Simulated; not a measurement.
`FC(F)=CC(F)F` → `FC=C(F)F` + `[CH]F` at 500 K and 1 bar (formal loss of a carbene).

Gas-phase electronic energies from the program, PBE0-D4/def2-TZVP geometries. CBS: MP2 limit from def2 TZ/QZ plus the TZ coupled-cluster correction, frozen cores. This one scheme is used for every species. Each species was taken in one conformer, which may not be the lowest.

```tsv
species	CCSD(T)/CBS energy (Eh)	H − E (kJ/mol)	S (J/(mol·K))
`FC(F)=CC(F)F`	-514.48665	176.2	402.3
`FC=C(F)F`	-376.01861	108.1	332.1
`[CH]F`	-138.29972	50.0	241.9
```

H − E and S are ideal-gas, rigid-rotor, harmonic terms from PBE0-D4/def2-TZVP, for one conformer and one mirror image of each species. 1 Eh = 2625.50 kJ/mol, R = 8.31446 J/(mol·K).

Problem. By hand: ΔE, ΔH, ΔS and ΔG.

Solution. ΔE = (-376.01861) + (-138.29972) − (-514.48665) = 0.16832 Eh = 441.9 kJ/mol. Δ(H − E) = 108.1 + 50.0 − 176.2 = -18.1, so ΔH = 423.8 kJ/mol. ΔS = 332.1 + 241.9 − 402.3 = 171.7 J/(mol·K). ΔG = 423.8 − 500 × (171.7)/1000 = 338.0 kJ/mol.

Problem. By hand: the equilibrium constant, and the temperature at which ΔG would vanish if ΔH and ΔS stayed fixed.

Solution. log₁₀ K = −ΔG/(RT ln 10) = -35.3. ΔG = 0 at ΔH/ΔS = 2468 K.

The number of gas molecules changes by +1, which sets the sign of ΔS. A doubt of 5 kJ/mol in ΔE shifts log₁₀ K by 0.5 here. Other conformers and mirror images would add mixing entropy, several J/(mol·K) or more a flexible species. Modes under 60 cm⁻¹, often nearly free rotors, make the harmonic entropy too high. These are equilibria of isolated gas molecules and say nothing of rates. Largest T1 diagnostic: 0.018 (customary marks: 0.02 for closed shells, 0.045 for open ones).

Wall times of runs on species here (3 to 9 atoms): PBE0-D4/def2-TZVP relaxation (3 runs), 6 to 32 s each; PBE0-D4/def2-TZVP vibrational analysis (3 runs), 5.5 s to 2.3 min each. They ran on 2 to 4 threads of Arm Neoverse V1 (where recorded). Some hosts were shared with other jobs. The program was a development build.
